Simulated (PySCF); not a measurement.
Stationary points of AtS₃⁻

Level of theory: PySCF, PBE0, basis At def2-SVPD with ECP60, S def2-SVPD (scalar-relativistic core potentials, no spin–orbit coupling, density fitting).

Relaxations began from a few typed shapes. The search is not exhaustive: other isomers or separated fragments can lie lower, and high-lying points may rest on an excited occupation.

```json
{"spin": "singlet", "group": "C3v", "bonds": "At–S 2.439 Å (×3)", "angles": "S–At–S 109.8° (×3)", "imaginary modes (cm⁻¹)": "none", "ΔE (kJ/mol)": "0.0", "ΔE with ZPE (kJ/mol)": "0.0"}
{"spin": "singlet", "group": "D3h", "bonds": "At–S 2.514 Å (×3)", "angles": "S–At–S 120.0° (×3)", "imaginary modes (cm⁻¹)": "259i", "ΔE (kJ/mol)": "86.5", "ΔE with ZPE (kJ/mol)": "–"}
```

The lowest minimum found is the singlet C3v: At–S 2.439 Å (×3); S–At–S 109.8° (×3).

Counting electrons, astatine keeps 2 of its valence electrons outside its bonds, so the VSEPR class is AX3E1 and the expected shape is trigonal pyramidal (C3v), as computed.

For the lowest minimum: the lowest empty level of this anion is unbound, so it and the gap depend on the basis. Spin–orbit coupling, left out here, can matter for elements this heavy.

Of two timed runs behind this (inputs of 4 atoms), the shorter took 38 s of wall time and the longer 64 s, on 2 to 4 threads of Arm Neoverse V2 (where recorded). Some hosts were shared, so the times are rough.
